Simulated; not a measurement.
Hs I, 108 electrons, occupied as [Rn] 5f14 6d7.5 7s0.5 (fractional occupations, a model configuration). Method: Dirac Kohn-Sham, PBE, spin-unpolarised, spherical densities, point nucleus; open shells are shared between the two j in proportion to 2j + 1; computed with a radial shooting solver on a logarithmic mesh with Libxc functionals.

X-ray form factor f0, the Fourier transform of the density (f0(0) = 108):

| sin(theta)/lambda (1/angstrom) | f0 (electrons) |
|---|---|
| 0.05 | 106.538 |
| 0.1 | 102.773 |
| 0.15 | 97.868 |
| 0.2 | 92.658 |
| 0.25 | 87.542 |
| 0.3 | 82.672 |
| 0.4 | 73.849 |
| 0.5 | 66.285 |
| 0.6 | 59.889 |
| 0.8 | 49.957 |
| 1 | 42.804 |
| 1.25 | 36.307 |
| 1.5 | 31.314 |
| 2 | 23.488 |

Run time: the calculation behind this took 0.18 s of wall time on one thread (processor not recorded).
